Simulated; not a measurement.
Reaction: C2H3ClF2 (2-chloro-1,1-difluoroethane, SMILES C(C(F)F)Cl) → C2H3ClF2 (1-chloro-1,1-difluoroethane, SMILES CC(F)(F)Cl)
Each species at its own B3LYP-D3(BJ)/def2-TZVP minimum, one conformer.

Wanted: isomerisation energy (0 K, harmonic B3LYP-D3(BJ) zero-point energies), in kcal/mol. Radicals and triplets start from unrestricted determinants; spin-orbit coupling is neglected. CBS(X,Y): correlation extrapolated as X^-3, Hartree-Fock from the larger set. A bracket is a step between two methods taken in the basis named. The functionals are non-relativistic, so their misses hold any scalar relativity. Double hybrids freeze cores in their MP2 part. 'core' is core correlation in cc-pwCVTZ (1s frozen past Ne), 'X2C' scalar relativity in cc-pVTZ-DK, both at CCSD(T).

CCSD(T)/CBS(cc-pV(T+d)Z,cc-pV(Q+d)Z) + [CCSDT(Q) - CCSD(T)]/cc-pV(D+d)Z + core + X2C gives -5.9 kcal/mol.

What does PBE/def2-TZVPD give here, and how do the other levels compare?

PBE gives -7.0 kcal/mol, 1.1 kcal/mol below it. Differences of the others: r2SCAN/def2-TZVPD -2.1; B3LYP/def2-TZVPD 0.3; PBE0/def2-TZVPD -0.5; B2PLYP/def2-TZVPD 0.0; CCSD(T)/CBS(cc-pV(T+d)Z,cc-pV(Q+d)Z) + core + X2C -0.1 kcal/mol. Nearer than PBE: B3LYP/def2-TZVPD, PBE0/def2-TZVPD, B2PLYP/def2-TZVPD, CCSD(T)/CBS(cc-pV(T+d)Z,cc-pV(Q+d)Z) + core + X2C.
